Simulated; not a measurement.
Results of a calculation; reference values are marked as such.
Np XII, 82 electrons, occupied as [Hg] 6p2.

Code: a radial shooting solver on a logarithmic mesh with Libxc functionals. Model: Dirac Kohn-Sham, PBE, spin-unpolarised, spherical densities, finite nucleus; open shells fill j = l - 1/2 first; Fermi nuclear charge, rms radius 5.7436 fm.

Energy parts (eV):
part                       energy
total                  -784541.38
kinetic                 965231.14
electron-nucleus      -2014638.85
Hartree                 277977.17
exchange-correlation    -13110.84

Orbitals (lengths in bohr, moments of r in powers of bohr; r(90%) holds 90 % of the orbital's charge):
orbital  occ.  eigenvalue (eV)  r(90%)  small-component weight
1s1/2       2        -118905.3  0.0249                1.30e-01
2s1/2       2        -22439.77  0.0881                3.08e-02
2p1/2       2        -21675.59  0.0762                3.10e-02
2p3/2       4        -17637.14  0.0899                2.61e-02
3s1/2       2        -5813.871   0.214                1.06e-02
3p1/2       2        -5460.885   0.206                1.06e-02
3p3/2       4        -4527.713   0.232                9.13e-03
3d3/2       4        -3961.998   0.207                9.02e-03
3d5/2       6        -3773.749   0.214                8.66e-03
4s1/2       2        -1617.688   0.450                3.87e-03
4p1/2       2        -1457.060   0.453                3.77e-03
4p3/2       4        -1212.113   0.504                3.21e-03
4d3/2       4        -954.6000   0.511                3.00e-03
4d5/2       6        -909.6441   0.527                2.87e-03
4f5/2       6        -571.2901   0.533                2.53e-03
4f7/2       8        -559.4364   0.540                2.48e-03
5s1/2       2        -490.1106   0.916                1.27e-03
5p1/2       2        -426.6225   0.956                1.18e-03
5p3/2       4        -366.5354    1.06                9.97e-04
5d3/2       4        -271.7953    1.18                8.20e-04
5d5/2       6        -262.4280    1.22                7.82e-04
6s1/2       2        -195.1872    1.79                4.13e-04
6p1/2       2        -172.5565    1.91                3.71e-04
5f5/2       0        -157.1541    1.57                4.98e-04
6p3/2       0        -156.7730    2.08                3.24e-04
5f7/2       0        -155.5477    1.59                4.88e-04
7s1/2       0        -105.4079    3.06                1.86e-04

The highest occupied level is 6p1/2 at -172.56 eV. The electron density at the nucleus is 6.756e+06 e/bohr^3. The density falls to 0.001 e/bohr^3 at r = 2.58 bohr.

Cost: the run behind this took 0.24 s of wall time on one thread (processor not recorded).
